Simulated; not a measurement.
Consider the ligand exchange at the Al–C bond: `C=[C]([AlH2])[SiH2]O` + `CC(N)=S` → `CC(=S)[NH][AlH2]` + `C=C[SiH2]O`.

Gas-phase electronic energies from the program, PBE0-D4/def2-TZVP geometries. CBS: MP2 limit from def2 TZ/QZ plus the TZ coupled-cluster correction, frozen cores. Each species was taken in one conformer, which may not be the lowest.

```
               species  CCSD(T)/CBS(def2) energy (Eh)
`C=[C]([AlH2])[SiH2]O`                     -686.59672
             `CC(N)=S`                     -531.59204
    `CC(=S)[NH][AlH2]`                     -774.22700
          `C=C[SiH2]O`                     -443.99110
```

Problem. Work out ΔE.

Solution. ΔE = (-774.22700) + (-443.99110) − (-686.59672) − (-531.59204) = -0.02934 Eh = -77.0 kJ/mol.

Largest T1 diagnostic among the species: 0.017.

Wall-clock times of runs on species here: PBE0-D4/def2-TZVP vibrational analysis (3 runs), 1.7 to 4 min each. They ran on 2 to 4 threads of Arm Neoverse V2 (where recorded). Some shared hosts; development build.
